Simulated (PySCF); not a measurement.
Problem. Write a Z-matrix for `B[C@H]([SiH3])CF` as optimised with PBE0-D3(BJ)/def2-SVP.

Solution. 
Z-matrix in Å and degrees, rows numbered from 1:
```
B 
C   1  1.5358
Si  2  1.9362  1   94.15
C   2  1.5090  1  119.64  3  -114.39
F   4  1.3818  2  111.12  1   155.97
H   1  1.2132  2  120.06  3    84.92
H   1  1.2080  2  120.78  3   -90.41
H   2  1.1018  1  114.35  3   108.60
H   3  1.4980  2  109.81  1    20.92
H   3  1.4883  2  109.28  1   -97.41
H   3  1.4887  2  109.59  1   140.00
H   4  1.1032  2  110.76  1   -84.73
H   4  1.1032  2  110.91  1    35.55
```

Si3 (SiH3 silicon) is tetrahedral (angles from 108.0° to 111.6°). B1 (three-coordinate boron) is planar (angles 120.8°, 120.1° and 119.0°, sum 359.8°, 0.03 Å off the plane of its three neighbours).

Computed, not measured: PBE0-D3(BJ)/def2-SVP geometry optimisation, gas phase (PySCF 2.14.0).

Point group: C1 (no symmetry element, even within 0.4 Å). Stationary, but not proved a minimum. The numbers are those of one conformer (H–B1–C2–Si3 85° and -90°, B1–C2–C4–F5 156°).

Hardware: an Arm Neoverse V1 with one thread (shared host). Cost: 54 s, 0.49 GiB resident at most. This is the geometry optimisation.
